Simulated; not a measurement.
Values are calculated unless marked as measured or tabulated.
Neutral curium inside a hard spherical wall (all orbitals vanish at R), configuration held at [Rn] 5f7 6d1 7s2 and not refilled when levels cross. Code: a radial shooting solver on a logarithmic mesh with Libxc functionals. Model: scalar-relativistic Kohn-Sham, PBEsol, spin-polarised, spherical densities, finite nucleus; open shells are filled with parallel spins first (spin-orbit coupling, left out, can overturn this in heavy ions); Fermi nuclear charge, rms radius 5.8153 fm. Eigenvalues in eV for spin up, with the zero of energy where the potential of the charges vanishes at infinity; a dash marks a level that is unbound or too diffuse for the functional's potential to be trusted. A positive occupied level is held by the wall or, in an anion where self-interaction has pushed it up, behind a barrier. The pressure on the wall is -dE/dV.

| R (bohr) | E (hartree) | kinetic (hartree) | e(6p) | e(5f) | e(7s) | e(6d) | e(7p, empty) | e(7d, empty) | pressure (GPa) |
|---|---|---|---|---|---|---|---|---|---|
| free | -31192.1264 | 37319.737 | -27.021 | -8.180 | -4.829 | -2.491 | -1.197 | - | 0 |
| 8 | -31192.1125 | 37319.843 | -26.452 | -7.603 | -4.360 | -1.980 | -0.048 | 5.829 | 0.509 |
| 7 | -31192.0885 | 37319.989 | -25.882 | -7.018 | -3.795 | -1.440 | 1.068 | 8.620 | 1.82 |
| 6 | -31192.0219 | 37320.333 | -24.840 | -5.933 | -2.525 | -0.367 | 3.411 | 13.621 | 6.97 |
| 5 | -31191.8256 | 37321.231 | -22.952 | -3.893 | 0.554 | 1.862 | 8.714 | 23.332 | 31.0 |
| 4 | -31191.1429 | 37324.220 | -18.982 | 0.608 | 9.318 | 7.294 | 22.489 | 44.845 | 186 |
| 3 | -31187.8570 | 37338.084 | -6.739 | 14.054 | 41.803 | 25.171 | 67.131 | 104.53 | 1850 |
| 2 | -31162.3394 | 37431.235 | 58.927 | 68.120 | 211.57 | 117.12 | 270.03 | 342.05 | 39600 |
| 1.5 | -31086.1966 | 37682.537 | 224.87 | 167.06 | 568.49 | 322.85 | 669.00 | 773.79 | 314000 |

Run times: 9 timed runs behind this took 0.45 to 0.76 s of wall time each (median 0.57 s), on one thread of Intel Xeon Platinum 8259CL. The hosts were shared with other jobs.
